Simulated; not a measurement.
`CCB(F)Br` + `OCC1CC1` → `CCB(O)Br` + `FCC1CC1`  (formal exchange of groups at a B–F bond)

Gas-phase electronic energies from the program, PBE0-D4/def2-TZVP geometries. CCSD(T)/CBS is the MP2 limit (def2-TZVPP, def2-QZVPP) plus CCSD(T) − MP2 in def2-TZVPP, frozen cores. DFT in def2-TZVPP. For Br outer-core shells are correlated without core-valence functions, which leaves a few kJ/mol of doubt a bond. Scalar relativity is left out up to krypton. Each species was taken in one conformer, which may not be the lowest.

```
             level  ΔE (kcal/mol)
            PBE-D4            1.2
            B2PLYP            1.4
            r2SCAN            1.6
SCS-MP2/def2-TZVPP            1.6
```

Problem. What does CCSD(T)/CBS give? (An estimate is asked.)

Solution. The calculation gave: +1.4 kcal/mol. The listed levels differ from it by -0.2, 0.0, 0.2, 0.2 kcal/mol.

Largest T1 diagnostic among the species: 0.010.

CCSD(T)/CBS has its own doubt, a few kJ/mol and more with outer-core shells, so smaller differences from it don't rank the levels.

Wall times of runs on species here (10 to 13 atoms): PBE-D4/def2-TZVPP single point (4 runs), 2 to 2.8 s each; CCSD(T)/def2-TZVPP single point (4 runs), 2.7 to 3.7 min each. They ran on 4 threads of Arm Neoverse V1 or Arm Neoverse V2. The hosts were shared with other jobs. The program was a development build.
